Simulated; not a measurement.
Reactions of C2H8OSSi (`CO[SiH2]CS`).

Isolated molecules relaxed with PBE0-D4/def2-TZVP; ΔE leaves out vibrations. CCSD(T)/CBS adds triple-zeta CCSD(T) − MP2 to the extrapolated MP2 energy (def2 sets, frozen cores). This one scheme is used for every species. Functionals use def2-TZVPP. def2 core potentials past Kr. For Cd, Mg, Sn outer-core shells are correlated without core-valence functions, which leaves a few kJ/mol of doubt a bond. One conformer a species, not always the lowest.

| reaction | r2SCAN-D4 (kJ/mol) | CCSD(T)/CBS(def2) (kJ/mol) |
| --- | --- | --- |
| `CO[SiH2]CS` + `[OH][Mg][Cl]` → `C[O][Mg][Cl]` + `O[SiH2]CS` | -1 | 1 |
| `CO[SiH2]CS` + `C[N](C)[Cd][SH]` → `C[S][Cd][N](C)C` + `O[SiH2]CS` | -31 | -32 |
| `CO[SiH2]CS` + `N[SiH2]F` → `CO[SiH2]N` + `F[SiH2]CS` | 7 | 7 |
| `CO[SiH2]CS` + `[F][SnH3]` → `CO[SiH2][SnH3]` + `FCS` | 115 | 123 |
| `CO[SiH2]CS` + `O[SiH2]N[SiH](O)F` → `CO[SiH2]N[SiH2]O` + `O[SiH](F)CS` | 7 | 9 |
| `CO[SiH2]CS` + SiH₄ → `[SiH3][SiH2]CS` + CH₃OH | 94 | 97 |
| `CO[SiH2]CS` + HCl → `CO[SiH2]Cl` + CH₃SH | -110 | -107 |
| `CO[SiH2]CS` + CH₃OH → `CO[SiH2]OC` + CH₃SH | -110 | -109 |
| `CO[SiH2]CS` + NH₃ → `CO[SiH2]CN` + H₂S | 42 | 42 |

Largest T1 diagnostic: 0.014, for `C[N](C)[Cd][SH]`.

Wall-clock times of runs on species here: PBE0-D4/def2-TZVP vibrational analysis (17 runs), 1.5 s to 3.5 min each. They ran on 2 to 4 threads of various AMD EPYC, Arm Neoverse and Intel Xeon processors (where recorded), plus one NVIDIA H100 GPU for one of the runs. Some shared hosts and GPUs; development build.
